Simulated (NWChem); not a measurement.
```csv
,SMILES,formula,geometry optimised at
A,CC(=O)[SiH3],C2H6OSi,PBE0/def2-SVP
B,FC(F)(Cl)Br,CBrClF2,B3LYP/6-31G* (spherical d)
C,N[SiH](F)F,SiNH3F2,PBE0/def2-SVP
D,OB(O)O[SiH3],BSiH5O3,PBE0/def2-SVP
```

### Question
Rank by dipole moment, lowest first, as NWChem gives it at B97-D/def2-SVP. Flexible species stand in one conformer each, which need not be the lowest.

### Answer
B (0.23 D), A (2.21 D), C (2.73 D), D (3.12 D)
